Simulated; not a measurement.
Reactions of CH$_{7}$ClO$_{2}$Si$_{2}$ (`C[SiH](O)[SiH](O)Cl`).

Calculated with an electronic-structure code (gas phase, PBE0-D4/def2-TZVP geometries, no zero-point term in ΔE). CCSD(T)/CBS adds triple-zeta CCSD(T) − MP2 to the extrapolated MP2 energy (def2 sets, frozen cores). This one scheme is used for every species. DFT in def2-TZVPP. B3LYP here is the variant with VWN-RPA as its local correlation; programs differ in this. Elements past krypton have def2 core potentials. For Ge, Hf outer-core shells are correlated without core-valence functions, which leaves a few kJ/mol of doubt a bond. Scalar relativity is left out up to krypton. Each species was taken in one conformer, which may not be the lowest.

| reaction | CCSD(T)/CBS(def2) (kJ/mol) |
| --- | --- |
| `C[Si@@H](O)[Si@H](O)Cl` + `O[SiH2][O][GeH2][OH]` → `C[SiH](O)[O][GeH2][OH]` + `O[SiH2][SiH](O)Cl` | -10 |
| `C[Si@@H](O)[Si@H](O)Cl` + GeH₄ → `O[SiH](Cl)[GeH3]` + `C[SiH2]O` | -22 |
| `C[Si@@H](O)[Si@H](O)Cl` + `C#CC(C)F` → `C[SiH](O)[SiH2]O` + `C#CC(C)(F)Cl` | 171 |
| `C[Si@@H](O)[Si@H](O)Cl` + `C[NH][Hf]([Cl])([O]C)[N](C)C` → `C[O][Hf]([Cl])([N](C)C)[N](C)C` + `O[SiH2][SiH](O)Cl` | ? |
| `C[Si@@H](O)[Si@H](O)Cl` + `NCF` → `C[SiH](N)O` + `O[SiH](Cl)CF` | ? |
| `C[Si@@H](O)[Si@H](O)Cl` + `C=C=CC` → `C=C=C(C)C` + `O[SiH2][SiH](O)Cl` | 36 |
| `C[Si@@H](O)[Si@H](O)Cl` + `C[SiH2]C(N)=O` → `C[SiH](O)C(N)=O` + `C[SiH2][SiH](O)Cl` | ? |
| `C[Si@@H](O)[Si@H](O)Cl` + `COC(C)(F)F` → `CO[Si@@H](O)[Si@@H](O)Cl` + `CC(C)(F)F` | -105 |
| `C[Si@@H](O)[Si@H](O)Cl` + `CB(Cl)CN` → `O[Si@@H](Cl)[Si@@H](O)Cl` + `CB(C)CN` | -9 |
| `C[Si@@H](O)[Si@H](O)Cl` + `CO[SiH]([SiH3])Cl` → `CO[Si@H](Cl)[Si@H](O)Cl` + `C[SiH](O)[SiH3]` | 0 |

(1) Fill in the missing values. (An estimate is asked.)

Largest T1 diagnostic: 0.015, for `C[SiH2]C(N)=O`.

Answers

(1) The calculation gave: `C[Si@@H](O)[Si@H](O)Cl` + `C[NH][Hf]([Cl])([O]C)[N](C)C` → `C[O][Hf]([Cl])([N](C)C)[N](C)C` + `O[SiH2][SiH](O)Cl`: +69.6 kJ/mol; `C[Si@@H](O)[Si@H](O)Cl` + `NCF` → `C[SiH](N)O` + `O[SiH](Cl)CF`: -97.1 kJ/mol; `C[Si@@H](O)[Si@H](O)Cl` + `C[SiH2]C(N)=O` → `C[SiH](O)C(N)=O` + `C[SiH2][SiH](O)Cl`: -19.8 kJ/mol.

Wall times of runs on species here (5 to 25 atoms): PBE0-D4/def2-TZVPP single point (29 runs), 0.7 to 18 s each on 2 to 4 threads, plus one NVIDIA H100 GPU for 8 of the runs; PBE0-D4/def2-TZVP relaxation (29 runs), 2.5 s to 5.1 min each on 2 to 4 threads, plus one NVIDIA H100 GPU for 9 of the runs; CCSD(T)/def2-TZVPP single point (29 runs), 2.8 s to 13 min each on 2 to 4 threads, plus one NVIDIA H100 GPU for 9 of the runs; PBE0-D4/def2-TZVP vibrational analysis (13 runs), 17 s to 3.2 min each on 2 to 4 threads. They ran on various AMD EPYC, Arm Neoverse and Intel Xeon processors (where recorded). Some hosts and some GPUs were shared, so the times are rough. The program was a development build.
